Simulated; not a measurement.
Computed with an electronic-structure code on PBE0-D4/def2-TZVP structures; ΔE is electronic, products minus reactants. CBS: MP2 limit from def2 TZ/QZ plus the TZ coupled-cluster correction, frozen cores. Functionals use def2-TZVPP. For Ga outer-core shells are correlated without core-valence functions, which leaves a few kJ/mol of doubt a bond. Scalar relativity is left out up to krypton. One conformer a species, not always the lowest.

Reaction (isomerisation): `N=C=[CH][GaH][SiH3]` → `C#[C][Ga]([NH2])[SiH3]`

```json
{"level": "B97M-V", "ΔE (kJ/mol)": "-13.9"}
{"level": "r2SCAN", "ΔE (kJ/mol)": "-21.0"}
{"level": "r2SCANh", "ΔE (kJ/mol)": "-24.4"}
{"level": "BHLYP", "ΔE (kJ/mol)": "-42.9"}
{"level": "HF/def2-TZVPP", "ΔE (kJ/mol)": "-57.1"}
{"level": "MP2/def2-TZVPP", "ΔE (kJ/mol)": "-67.0"}
{"level": "CCSD/def2-TZVPP", "ΔE (kJ/mol)": "-63.8"}
{"level": "MP2/CBS(def2)", "ΔE (kJ/mol)": "-71.9"}
```

Task: What does CCSD(T)/CBS give? (Best estimate.)

Result: The calculation gave: -65.1 kJ/mol. The listed levels differ from it by 51.2, 44.1, 40.7, 22.2, 8.0, -1.9, 1.3, -6.8 kJ/mol.

Largest T1 diagnostic among the species: 0.015.

At CCSD(T), def2-SVP lies +19.8 kJ/mol from the extrapolated value and def2-TZVPP +4.9 kJ/mol. In def2-TZVPP, CCSD(T) changes the Hartree–Fock value by −3.1 kJ/mol (the triples alone add +3.6 kJ/mol) and MP2 changes it by −9.9 kJ/mol.

CCSD(T)/CBS has its own doubt, a few kJ/mol and more with outer-core shells, so smaller differences from it don't rank the levels.

Wall-clock times of runs on species here (11 atoms): CCSD(T)/def2-SVP single point (2 runs), 1.9 to 3 s each on 2 to 4 threads, plus one NVIDIA H100 GPU for one of the runs; PBE0-D4/def2-TZVP vibrational analysis (2 runs), 51 to 75 s each on 2 to 4 threads, plus one NVIDIA H100 GPU for one of the runs. They ran on AMD EPYC 7R13 or AMD EPYC 9R45. The hosts and some GPUs were shared with other jobs. The program was a development build.
